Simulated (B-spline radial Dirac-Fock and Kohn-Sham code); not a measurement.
**Ionisation cross sections of Sr⁺ by electron impact**

System: the Sr⁺ ion in the configuration [Kr] 5s1.

Level of theory: the relativistic binary-encounter-Bethe (RBEB) model with Dirac-Fock orbital kinetic energies; direct ionisation only; a radial B-spline solver. For shells bound by less than 100 eV the term U + B of the denominator is divided by n when n is 3 or more, and by 2 for n = 1, 2 in singly charged ions. Excitation-autoionisation and multiple ionisation are left out; it is a semi-empirical estimate, least reliable for totals near the maximum.

Orbital inputs (open shells are filled statistically over j, and the NIST value is set on the highest orbital of the configuration average):

| subshell | N | B (eV) | source of B | U (eV) |
| --- | --- | --- | --- | --- |
| 1s | 2 | 16213.9 | Dirac-Fock −ε | 20292.1 |
| 2s | 2 | 2268.6 | Dirac-Fock −ε | 4133.6 |
| 2p1/2 | 2 | 2057.2 | Dirac-Fock −ε | 4086.5 |
| 2p3/2 | 4 | 1988.2 | Dirac-Fock −ε | 3839.2 |
| 3s | 2 | 385.9 | Dirac-Fock −ε | 1033.0 |
| 3p1/2 | 2 | 307.5 | Dirac-Fock −ε | 969.2 |
| 3p3/2 | 4 | 296.5 | Dirac-Fock −ε | 920.8 |
| 3d3/2 | 4 | 159.2 | Dirac-Fock −ε | 791.4 |
| 3d5/2 | 6 | 157.3 | Dirac-Fock −ε | 779.7 |
| 4s | 2 | 59.01 | Dirac-Fock −ε | 177.3 |
| 4p1/2 | 2 | 36.65 | Dirac-Fock −ε | 140.7 |
| 4p3/2 | 4 | 35.38 | Dirac-Fock −ε | 133.8 |
| 5s | 1 | 11.03 | NIST ionisation energy | 21.37 |

| T (eV) | total (b) | K shell (b) | L shell (b) | M shell (b) | N shell (b) | O shell (b) |
| --- | --- | --- | --- | --- | --- | --- |
| 15 | 5.64e+07 | – | – | – | – | 5.64e+07 |
| 20 | 9.90e+07 | – | – | – | – | 9.90e+07 |
| 30 | 1.29e+08 | – | – | – | – | 1.29e+08 |
| 40 | 1.41e+08 | – | – | – | 8.44e+06 | 1.32e+08 |
| 50 | 1.55e+08 | – | – | – | 2.66e+07 | 1.28e+08 |
| 70 | 1.66e+08 | – | – | – | 5.10e+07 | 1.15e+08 |
| 100 | 1.66e+08 | – | – | – | 6.79e+07 | 9.76e+07 |
| 150 | 1.51e+08 | – | – | – | 7.35e+07 | 7.72e+07 |
| 200 | 1.36e+08 | – | – | 541000 | 7.10e+07 | 6.40e+07 |
| 300 | 1.12e+08 | – | – | 1.61e+06 | 6.23e+07 | 4.81e+07 |
| 500 | 8.40e+07 | – | – | 2.95e+06 | 4.83e+07 | 3.27e+07 |
| 1000 | 5.36e+07 | – | – | 3.83e+06 | 3.09e+07 | 1.88e+07 |
| 2000 | 3.26e+07 | – | 49.4 | 3.55e+06 | 1.85e+07 | 1.05e+07 |
| 3000 | 2.40e+07 | – | 7190 | 3.07e+06 | 1.35e+07 | 7.48e+06 |
| 5000 | 1.61e+07 | – | 15900 | 2.38e+06 | 8.91e+06 | 4.83e+06 |
| 10000 | 9.24e+06 | – | 20200 | 1.54e+06 | 5.02e+06 | 2.66e+06 |
| 15000 | 6.64e+06 | – | 19400 | 1.15e+06 | 3.59e+06 | 1.88e+06 |
| 20000 | 5.26e+06 | 17.8 | 17900 | 936000 | 2.83e+06 | 1.48e+06 |
| 30000 | 3.79e+06 | 54.6 | 15300 | 694000 | 2.03e+06 | 1.05e+06 |
| 50000 | 2.55e+06 | 84.9 | 12000 | 477000 | 1.36e+06 | 698000 |
| 100000 | 1.55e+06 | 96.1 | 8290 | 297000 | 823000 | 419000 |
| 200000 | 1.02e+06 | 90.7 | 5960 | 199000 | 544000 | 275000 |
| 300000 | 851000 | 86.8 | 5140 | 167000 | 451000 | 227000 |
| 1e+06 | 654000 | 88.3 | 4310 | 131000 | 347000 | 172000 |

On this grid the total peaks at 70 eV with 1.66 × 10⁻¹⁶ cm², about 6.3 times the lowest threshold.

Values without a named source are computed, but for edge energies of neutral atoms, which are taken from tables.
